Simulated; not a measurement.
Consider the cleavage of the Si–Sn bond: `F[SiH2][SnH]1[CH2][S]1` + `BO` → `BO[SiH2]F` + `[CH2]1[S][SnH2]1`.

Calculated with an electronic-structure code (gas phase, PBE0-D4/def2-TZVP geometries, no zero-point term in ΔE). CCSD(T)/CBS is the MP2 limit (def2-TZVPP, def2-QZVPP) plus CCSD(T) − MP2 in def2-TZVPP, frozen cores. This one scheme is used for every species. DFT in def2-TZVPP. def2 core potentials past Kr. For Sn outer-core shells are correlated without core-valence functions, which leaves a few kJ/mol of doubt a bond. Each species was taken in one conformer, which may not be the lowest.

```json
{"species": "`F[SiH2][SnH]1[CH2][S]1`", "revPBE-D4 energy (Eh)": "-1042.95961"}
{"species": "`BO`", "revPBE-D4 energy (Eh)": "-101.92124"}
{"species": "`BO[SiH2]F`", "revPBE-D4 energy (Eh)": "-491.92205"}
{"species": "`[CH2]1[S][SnH2]1`", "revPBE-D4 energy (Eh)": "-652.97724"}
```

Work out ΔE.

ΔE = (-491.92205) + (-652.97724) − (-1042.95961) − (-101.92124) = -0.01844 Eh = -48.4 kJ/mol. CCSD(T)/CBS gives -70.8 kJ/mol.

What do rigid-rotor, harmonic-oscillator terms from PBE0-D4/def2-TZVP frequencies (298.15 K, 1 bar) make of the CCSD(T)/CBS value? (An estimate is asked.)

The calculation gave: ΔZPE = -7.6 kJ/mol, ΔH = -80.7 kJ/mol, ΔS = -7 J/(mol·K), ΔG = -78.7 kJ/mol. Modes under 50 cm⁻¹ make the entropy rough.

Largest T1 diagnostic among the species: 0.014.

Leaving LDA and LC-ωPBE aside and taking each functional with its dispersion term where it has one, the values, not all of them listed here, spread over 33.9 kJ/mol, from B97M-V to PBE-D4. LDA lies −5.5 kJ/mol from PBE without D4. From BLYP to BHLYP (50 % exact exchange), in def2-TZVPP and without D4, ΔE moves by −22.7 kJ/mol.

Wall-clock times of runs on species here (5 to 10 atoms): revPBE-D4/def2-TZVPP single point (4 runs), 0.55 to 3.7 s each; PBE0-D4/def2-TZVPP single point (4 runs), 0.65 to 5.5 s each; PBE0-D4/def2-TZVP relaxation (4 runs), 3.9 s to 3.2 min each; PBE0-D4/def2-TZVP vibrational analysis (4 runs), 13 s to 3 min each. They ran on 2 to 4 threads of Arm Neoverse N1 or Arm Neoverse V1 (where recorded). Some hosts were shared, so the times are rough. The program was a development build.
